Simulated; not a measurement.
Reactions of FH5O4Si2 (`O[SiH](O)O[SiH](O)F`).

Isolated molecules relaxed with PBE0-D4/def2-TZVP; ΔE leaves out vibrations. CCSD(T)/CBS is the MP2 limit (def2-TZVPP, def2-QZVPP) plus CCSD(T) − MP2 in def2-TZVPP, frozen cores. This one scheme is used for every species. DFT in def2-TZVPP. For Ge outer-core shells are correlated without core-valence functions, which leaves a few kJ/mol of doubt a bond. Scalar relativity is left out up to krypton. One conformer a species, not always the lowest.

```tsv
reaction	CCSD(T)/CBS(def2) (kcal/mol)
`O[SiH](O)O[SiH](O)F` + `C1CO1` → `O[Si@@H](F)[C@@H]1CO1` + `O[SiH](O)O`	33.1
`O[SiH](O)O[SiH](O)F` + `O[SiH2]F` → `O[SiH](F)O[SiH2]F` + `O[SiH](O)O`	?
`O[SiH](O)O[SiH](O)F` + `O[Si](O)(F)F` → `O[SiH](O)O[Si](O)(F)F` + `O[SiH](O)F`	?
`O[SiH](O)O[SiH](O)F` + `C[SiH2][GeH2][OH]` → `C[SiH2][SiH](O)F` + `[OH][GeH2][O][SiH](O)O`	?
`O[SiH](O)O[SiH](O)F` + H₂O → `O[SiH](O)O` + `O[SiH](O)F`	5.3
`O[SiH](O)O[SiH](O)F` + `C[SiH](N)O` → `C[Si@H](O)N[Si@@H](O)F` + `O[SiH](O)O`	11.7
`O[SiH](O)O[SiH](O)F` + `FC1N[SiH2]O1` → `O[SiH](O)O[Si](O)(F)F` + `C1N[SiH2]O1`	-42.2
`O[SiH](O)O[SiH](O)F` + `CBO` → `CBO[SiH](O)F` + `O[SiH](O)O`	6.4
`O[SiH](O)O[SiH](O)F` + `CO[SiH2]F` → `O[SiH](O)O[SiH2]F` + `CO[SiH](O)F`	1.1
`O[SiH](O)O[SiH](O)F` + `CO[SiH2]OC` → `CO[SiH2]O[SiH](O)O` + `CO[SiH](O)F`	-0.2
```

(1) Fill in the missing values. (Best estimate.)

Largest T1 diagnostic: 0.012, for `CBO`.

Results:

(1) The calculation gave: `O[SiH](O)O[SiH](O)F` + `O[SiH2]F` → `O[SiH](F)O[SiH2]F` + `O[SiH](O)O`: +0.9 kcal/mol; `O[SiH](O)O[SiH](O)F` + `O[Si](O)(F)F` → `O[SiH](O)O[Si](O)(F)F` + `O[SiH](O)F`: -1.2 kcal/mol; `O[SiH](O)O[SiH](O)F` + `C[SiH2][GeH2][OH]` → `C[SiH2][SiH](O)F` + `[OH][GeH2][O][SiH](O)O`: +23.6 kcal/mol.

Wall-clock times of runs on species here (3 to 15 atoms): PBE0-D4/def2-TZVPP single point (24 runs), 0.2 to 14 s each on 2 to 4 threads, plus one NVIDIA H100 GPU for 5 of the runs; PBE0-D4/def2-TZVP vibrational analysis (17 runs), 0.8 s to 5.6 min each on 2 to 4 threads. They ran on various AMD EPYC, Arm Neoverse and Intel Xeon processors (where recorded). Some hosts and some GPUs were shared, and the program was a development build.
